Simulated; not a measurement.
Reactions of C5H8 (`C=C=C(C)C`).

Gas-phase electronic energies from the program, PBE0-D4/def2-TZVP geometries. CCSD(T)/CBS is the MP2 limit (def2-TZVPP, def2-QZVPP) plus CCSD(T) − MP2 in def2-TZVPP, frozen cores. This one scheme is used for every species. Functionals use def2-TZVPP. Elements past krypton have def2 core potentials. For Sn outer-core shells are correlated without core-valence functions, which leaves a few kJ/mol of doubt a bond. One conformer a species, not always the lowest.

```json
{"reaction": "`C=C=C(C)C` + `NC[SiH2]O` → `CO[SiH2]CN` + `C=C=CC`", "CCSD(T)/CBS(def2) (kJ/mol)": "71"}
{"reaction": "`C=C=C(C)C` + `C[O][SnH]([OH])[Cl]` → `C[O][SnH]([Cl])[O]C` + `C=C=CC`", "CCSD(T)/CBS(def2) (kJ/mol)": "69"}
{"reaction": "`C=C=C(C)C` + CH₃OH → `C=C=C(C)OC` + CH₄", "CCSD(T)/CBS(def2) (kJ/mol)": "35"}
{"reaction": "`C=C=C(C)C` → `C=CCC=C`", "CCSD(T)/CBS(def2) (kJ/mol)": "?"}
{"reaction": "`C=C=C(C)C` → `C1=CCCC1`", "CCSD(T)/CBS(def2) (kJ/mol)": "-103"}
```

Q: Fill in the missing values. (Best estimate.)

A: the program gave: `C=C=C(C)C` → `C=CCC=C`: -26.5 kJ/mol.

Largest T1 diagnostic: 0.013, for `C[O][SnH]([Cl])[O]C`.

Wall times of runs on species here: PBE0-D4/def2-TZVP vibrational analysis (7 runs), 1.7 s to 2.8 min each. They ran on 2 to 4 threads of various AMD EPYC, Arm Neoverse and Intel Xeon processors (where recorded). Some shared hosts; development build.
